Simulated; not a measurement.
Two structures of CH$_{5}$GaS$_{2}$, closed shell, reached by relaxing down either side of one saddle point (PBE0-D4/def2-TZVP). Energies are electronic, without zero-point energy. Basis: def2-TZVPP and def2-QZVPP; cores frozen in the correlated methods. Filled d shells of the heavier atoms are correlated. The def2 sets are not built for correlating such inner shells, so the correlated values are less sure here. Extrapolation: Hartree–Fock as exp(−7.88 √X), correlation as X^−2.97. First:

```
9
angstrom
Ga -0.0373 0.0009 -0.2237
S -1.5677 1.3682 -1.0367
S 1.0588 -1.3215 -1.6088
H 0.4299 -0.8966 -2.7159
C 0.3334 -0.0338 1.6949
H -1.4095 0.9876 -2.3140
H 0.6037 0.9655 2.0413
H -0.5589 -0.3489 2.2394
H 1.1477 -0.7214 1.9235
```

Second:

```
9
angstrom
Ga 0.7007 -0.7096 -0.1419
S -0.8369 1.2621 -1.5554
S 1.3896 -1.7229 -1.7658
H -0.2456 0.5541 -2.5379
C 0.2920 -0.0630 1.6407
H -1.9337 0.4869 -1.5800
H 0.6118 0.9756 1.7361
H -0.7837 -0.1149 1.8160
H 0.8058 -0.6683 2.3883
```

(1) Which bonds change from the first to the second?

(2) Give the saddle point's structure and its height above each. (An estimate is asked for; the value comes from the calculation.)

No T1 diagnostic of these runs exceeds 0.016.

Answers

(1) CH₅GaS₂ ([CH3][Ga]([SH])[SH]) → CH₃GaS ([CH3][Ga][S]) + H₂S; bonds formed: S2–H4; bonds broken: Ga1–S2, S3–H4.

(2) The calculation gives: 1.618 eV above the first and 0.259 eV above the second (CCSD(T) at an estimated basis limit (MP2 extrapolated from triple and quadruple zeta, plus CCSD(T) − MP2 in triple zeta)).
```xyz
9
angstrom
Ga 0.4894 -0.4293 -0.2105
S -0.7609 1.2152 -1.6857
S 1.1399 -1.4127 -1.9341
H 0.0226 0.0890 -2.3166
C 0.2838 -0.0473 1.6824
H -1.8931 0.4923 -1.6609
H 0.5861 0.9821 1.8808
H -0.7633 -0.1627 1.9680
H 0.8956 -0.7266 2.2766
```

Labels in which every atom is bracketed show which atoms are joined, not bond orders.

For scale, one of the runs: CCSD(T)/def2-TZVPP, 233 basis functions, launched by `dft run in.yaml --threads 4 --pin off --events-out ev --progress --plain --max-ram 9574MiB`. The run took 2.7 min on 4 CPU threads of an Intel Xeon (shared host), with 3.8 GiB of host memory at its peak.
